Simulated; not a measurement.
Input (PBE0/def2-QZVPP):
A basis named .json is the Basis Set Exchange file of that set.

Input:
```yaml
crystal:
  periodic: [false, false, false]
  atoms:
    - {symbol: Se, position_ang: [-2.02325987, -0.96109939, -0.25137356]}
    - {symbol: Se, position_ang: [0.08128135, -1.00791912, 0.42278854]}
    - {symbol: I, position_ang: [1.24579755, 1.26314396, -0.10996433]}
basis:
  gaussian:
    orbitals: def2-QZVPP.json
hamiltonian:
  xc: {name: PBE0}
magnetization: {spin_polarized: true, initial_magnetization: 1}
```

Output:

```
Functional definition: PBE0
integrals: 0.24 GiB planned
1552 factors; their error is unknown
mean field: 2.06 GiB planned
mean field evaluation 1: about -138787.7461 eV, gradient 1.1e1 eV
mean field evaluation 2: about -138785.1054 eV, gradient 2.4e1 eV
mean field evaluation 4: about -138788.3376 eV, gradient 1.5e0 eV
mean field evaluation 8: about -138788.3532 eV, gradient 1.5e-1 eV
mean field evaluation 16: about -138788.7994 eV, gradient 1.5e-3 eV
mean field -138788.79942445 eV, -5100.3943044216 hartree, gradient 2.7e-5 eV, S^2 0.756873; 1 other end points of the search recorded, 0 dependent functions left out
reference -138788.79944949 eV, -5100.3943053418 hartree; 47, 46 occupied and 213, 214 virtual orbitals, 1552 factors
Total energy: -138788.79944949 eV, -5100.3943053418 hartree
```
